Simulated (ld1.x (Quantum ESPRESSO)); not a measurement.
Configuration tests for technetium (ultrasoft)

technetium, ultrasoft, made with ld1.x (Quantum ESPRESSO) 7.5 (LDA (PZ), fully relativistic). Core [Kr], reference 4d5 5s1.75 5p0.25. Waves: 5s (bound): rcut 2.50, rcutus 2.65 bohr; 5s channel at 0.35 Ry: rcut 2.50, rcutus 2.65 bohr; 5p (bound): rcut 2.95, rcutus 3.75 bohr; 5p channel at 1.4 Ry: rcut 2.95, rcutus 3.75 bohr; 4d (bound): rcut 0.95, rcutus 1.25 bohr; 4d channel at 3.25 Ry: rcut 0.95, rcutus 1.25 bohr. Local part: all-electron potential smoothed inside 1.05 bohr (lloc = -1). Core correction: a·sin(br)/r model core inside 0.75 bohr. Augmentation charge: built from norm-conserving waves at rcut, not smoothed further.

Open shells are filled in proportion to 2j + 1 (rel_dist='average').

Energies are relative to the spin-unpolarised reference configuration 4d5 5s1.75 5p0.25; without spin polarisation the order of configurations can differ from experiment. Not all tests gave a result: test run stopped at test 4 of 7 (negative rho).

Its overlap operator is not positive definite in a basis up to 400 Ry (lowest eigenvalue s -0.05), so the file is unfit for use: the generalised eigenproblem breaks down once the basis is large enough, and its test numbers describe a broken file.

```tsv
valence configuration	charge	ΔE all-electron (eV)	error AE − PS (meV)
4d5 5s2 5p0	0	-0.939	-0.1
4d5 5s1 5p0	+1	7.493	-5.2
4d5 5s0 5p0	+2	22.695	-32
```

Levels in the configuration 4d5 5s0 5p0:

| level | all-electron (eV) | pseudo (eV) |
| --- | --- | --- |
| 4d j=3/2 | -22.920 | -22.853 |
| 4d j=5/2 | -22.610 | -22.547 |

Note: ghost states, extra bound levels that the all-electron valence spectrum of the same l lacks: p3/2 at -347.7 eV, p1/2 at -316.1 eV (s not tested). A true bound ghost makes a file unfit for plane-wave use.

The calculation behind this needed 1.4 s (wall time) on one thread (processor not recorded).
